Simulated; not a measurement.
Values are calculated unless marked as measured or tabulated.
Coulomb parameter of the 5d shell of the mercury ion Hg+ in the model configuration [Xe] 4f14 5d9.5 6s1.5, as a second difference U = [E(n + 0.5) + E(n - 0.5) - 2 E(n)] / (0.5)^2 with all orbitals relaxed. "Bare": the charge of the atom changes with n. "Screened": the 6s shell takes up the change at fixed total charge, which measures U(5d,5d) + U(6s,6s) - 2 U(5d,6s). Code: a radial shooting solver on a logarithmic mesh with Libxc functionals. Model: scalar-relativistic Kohn-Sham, PBE, spin-unpolarised, spherical densities, finite nucleus; Fermi nuclear charge, rms radius 5.4648 fm. Estimate both.

Answer. U(bare) = 12.211 eV, U(screened by 6s) = 1.409 eV, against the Slater integral F0(5d,5d) = 17.006 eV with frozen orbitals.

Time and hardware: 5 timed runs behind this took 0.12 s of wall time each, on one thread (processor not recorded).
